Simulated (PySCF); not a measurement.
**`Cl/C=C1/C[C@@H](Cl)[Si@H]1Cl`, C4H5Cl3Si**

Geometry:
```tsv
atom	x (Å)	y (Å)	z (Å)
Cl1	3.163	1.076	0.287
C2	2.082	-0.241	0.060
C3	0.774	-0.065	-0.019
C4	-0.295	-1.115	-0.221
C5	-1.525	-0.187	-0.233
Cl6	-2.695	-0.574	1.060
Si7	-0.431	1.393	0.050
Cl8	-0.658	2.332	1.793
H9	2.577	-1.200	-0.006
H10	-0.175	-1.663	-1.155
H11	-0.326	-1.835	0.596
H12	-2.089	-0.243	-1.162
H13	-0.407	2.325	-1.068
```

The calculation used PySCF 2.14.0, TDDFT CAM-B3LYP/aug-cc-pVDZ circular dichroism and optical rotation, one conformer, gas phase. Geometry: GFN2-xTB.

Singlets 11 and 12 lie within 0.01 eV of each other, so their separate moments and overlaps can depend on how they mix.

**Question.** Assign R or S to each stereocentre.

**Answer.** C5 R, Si7 S.

**Question.** List the lowest 16 singlet excitations with oscillator and rotatory strengths.

**Answer.** Rotatory strengths R in 10⁻⁴⁰ esu² cm², velocity form and length form (origin at the centre of mass); f in length form.
| state | E (eV) | λ (nm) | f | R (velocity) | R (length) | main |
| --- | --- | --- | --- | --- | --- | --- |
| 1 | 5.59 | 222 | 0.117 | +23.6 | +24.0 | HOMO→LUMO 0.48, HOMO−1→LUMO 0.41 |
| 2 | 5.67 | 219 | 0.154 | -50.4 | -50.4 | HOMO→LUMO 0.47, HOMO−1→LUMO 0.43 |
| 3 | 6.12 | 202 | 0.001 | -0.5 | -0.9 | HOMO−3→LUMO 0.51, HOMO−2→LUMO 0.32 |
| 4 | 6.42 | 193 | 0.005 | -5.2 | -5.2 | HOMO→LUMO+2 0.41, HOMO→LUMO+7 0.12 |
| 5 | 6.49 | 191 | 0.006 | -16.3 | -16.5 | HOMO−2→LUMO 0.43, HOMO−3→LUMO 0.31 |
| 6 | 6.57 | 189 | 0.002 | +1.4 | +1.4 | HOMO→LUMO+1 0.74 |
| 7 | 6.71 | 185 | 0.016 | -6.5 | -6.0 | HOMO−1→LUMO+1 0.30, HOMO−1→LUMO+2 0.18 |
| 8 | 6.80 | 182 | 0.0006 | -2.8 | -3.3 | HOMO−4→LUMO 0.59 |
| 9 | 6.91 | 180 | 0.006 | +10.2 | +10.2 | HOMO→LUMO+4 0.25, HOMO→LUMO+3 0.22 |
| 10 | 7.18 | 173 | 0.003 | +3.3 | +3.8 | HOMO→LUMO+5 0.33, HOMO→LUMO+4 0.27 |
| 11 | 7.22 | 172 | 0.018 | +14.2 | +14.0 | HOMO−5→LUMO 0.22, HOMO−1→LUMO+1 0.17 |
| 12 | 7.23 | 172 | 0.021 | +19.1 | +18.8 | HOMO−1→LUMO+3 0.22, HOMO−1→LUMO+1 0.18 |
| 13 | 7.39 | 168 | 0.023 | -8.1 | -7.9 | HOMO−2→LUMO+1 0.30, HOMO−2→LUMO+2 0.20 |
| 14 | 7.48 | 166 | 0.003 | -1.8 | -1.5 | HOMO→LUMO+3 0.19, HOMO→LUMO+5 0.17 |
| 15 | 7.54 | 165 | 0.011 | -9.8 | -9.5 | HOMO−5→LUMO 0.25, HOMO−1→LUMO+4 0.09 |
| 16 | 7.67 | 162 | 0.036 | +60.9 | +60.5 | HOMO−3→LUMO+2 0.19, HOMO−3→LUMO+1 0.19 |

Among the states computed, the strongest CD band (largest |R|) is state 16. The largest dissymmetry factor in size, g = 4R/(D+G), with D and G the electric and magnetic dipole strengths, is -0.052 for state 8 (velocity form, f = 0.0006), among bands with |R| over 0.5. The mirror image has the same energies and oscillator strengths and all R with the opposite sign.

The PySCF run behind this (13 atoms in its input) took 3.9 min of wall time on one thread of Arm Neoverse V1, with a peak memory of 1.2 GiB. The host was shared with other jobs, which can slow a run.
